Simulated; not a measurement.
Values are calculated unless marked as measured or tabulated.
Species: Fm3.25+. Configuration: [Rn] 5f9.25 7p1.5 (fractional occupations, a model configuration). Level of theory: scalar-relativistic Kohn-Sham, PBE, spin-unpolarised, spherical densities, point nucleus (a radial shooting solver on a logarithmic mesh with Libxc functionals).

Radial electron density D(r) = 4 pi r^2 rho(r):

r (bohr),D(r) (e/bohr)
0.001774,66.01
0.002082,77.05
0.002424,88.33
0.002845,100.7
0.003338,113.2
0.003886,124.4
0.00456,134.9
0.005352,143.0
0.00628,147.9
0.007311,149.0
0.00858,146.5
0.01007,141.1
0.01182,134.4
0.01376,129.7
0.01614,129.5
0.01894,136.7
0.02223,151.9
0.02588,171.1
0.03037,190.5
0.03564,201.3
0.04149,198.7
0.04869,184.0
0.05713,166.6
0.06705,159.8
0.07805,169.4
0.0916,188.4
0.1075,197.3
0.1261,181.9
0.1469,151.9
0.1723,128.7
0.2022,130.6
0.2354,144.4
0.2763,144.1
0.3242,117.0
0.3805,80.37
0.4429,58.28
0.5198,52.24
0.61,51.09
0.7158,44.69
0.8333,34.94
0.9779,25.77
1.148,19.23
1.347,13.90
1.568,9.134
1.84,4.936
2.159,2.300
2.513,1.186
2.95,0.8259
3.461,0.6633
4.062,0.4335
4.729,0.2137
5.549,0.07104
6.512,0.01545
7.642,0.002065
8.896,0.0001839

D(r) has 4 maxima, at r = 0.00714, 0.0374, 0.106, 0.255 bohr, and minima at 0.0150, 0.0660, 0.184 bohr, inside which lie 1.81, 10.71, 30.20 electrons.

Run time: the run behind this took 0.2 s of wall time on one thread (processor not recorded).
